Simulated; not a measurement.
Reactions of C$_{3}$H$_{6}$AlI (`C=C(I)[CH2][AlH2]`).

Calculated with an electronic-structure code (gas phase, PBE0-D4/def2-TZVP geometries, no zero-point term in ΔE). CCSD(T)/CBS is the MP2 limit (def2-TZVPP, def2-QZVPP) plus CCSD(T) − MP2 in def2-TZVPP, frozen cores. This one scheme is used for every species. Double bonds are as drawn, so ΔE can hold a change between cis and trans. Elements past krypton have def2 core potentials. For I outer-core shells are correlated without core-valence functions, which leaves a few kJ/mol of doubt a bond. Each species was taken in one conformer, which may not be the lowest. Close contacts that the SMILES don't draw, and that count in the energies: Al···I 2.94 Å in `C=C(I)[CH2][AlH2]`; F···Al 2.07 Å in `C[CH]([AlH2])[SiH2]F`.

Q: Order these by ΔE at CCSD(T)/CBS, lowest first. (Estimate.)
A. `C=C(I)[CH2][AlH2]` + H₂S → `C=C(S)I` + `[CH3][AlH2]`
B. `C=C(I)[CH2][AlH2]` + orthosilicic acid → `O[Si](O)(O)[O][AlH2]` + `C=C(C)I`
C. `C=C(I)[CH2][AlH2]` + `N=CS` → `[AlH2]/[N]=C\S` + `C=C(C)I`
D. `C=C(I)[CH2][AlH2]` + `N=CO` → `O/C=N/[CH2][AlH2]` + `C=CI`
E. `C=C(I)[CH2][AlH2]` + `C[SiH2]N` → `C[SiH2][NH][AlH2]` + `C=C(C)I`
F. `C=C(I)[CH2][AlH2]` + `CC[SiH2]F` → `C[CH]([AlH2])[SiH2]F` + `C=C(C)I`

A: B (-149.1 kJ/mol), E (-97.5 kJ/mol), C (-77.7 kJ/mol), F (-4.3 kJ/mol), A (+36.6 kJ/mol), D (+73.4 kJ/mol).

Largest T1 diagnostic: 0.015, for `[AlH2]/[N]=C\S`.

Wall-clock times of runs on species here (3 to 13 atoms): PBE0-D4/def2-TZVPP single point (16 runs), 0.25 to 7 s each on 2 to 4 threads; PBE0-D4/def2-TZVP vibrational analysis (12 runs), 2.9 s to 6 min each on 2 to 4 threads, plus one NVIDIA H100 GPU for one of the runs. They ran on various AMD EPYC and Arm Neoverse processors (where recorded). Some hosts and some GPUs were shared with other jobs. The program was a development build.
